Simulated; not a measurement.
The lead ion Pb+, 81 electrons, occupied as [Hg] 6p1 (the NIST ground configuration). Calculated with a radial shooting solver on a logarithmic mesh with Libxc functionals: Dirac Kohn-Sham, PBEsol, spin-unpolarised, spherical densities, point nucleus; open shells are shared between the two j in proportion to 2j + 1.

Normalised radial functions P(r) = r R(r) (large component), r in bohr:

r,5d3/2
0.001136,0.0000
0.001806,0.0001
0.002872,0.0003
0.004568,0.0009
0.007208,0.0028
0.01146,0.0085
0.01823,0.0255
0.029,0.0703
0.04612,0.1664
0.07276,0.2990
0.1157,0.3196
0.184,-0.0232
0.2927,-0.4803
0.4655,-0.1856
0.7345,0.6897
1.168,0.9737
1.858,0.5374
2.955,0.1378
4.699,0.0129
7.414,0.0003

5d3/2: eigenvalue -30.376 eV, 2 radial nodes at r = 0.180, 0.516 bohr, <r> = 1.27 bohr, 90 % of the charge inside 1.93 bohr.

Cost: the calculation behind this took 0.18 s on one thread of Arm Neoverse V2. The host was shared, so the time is rough.
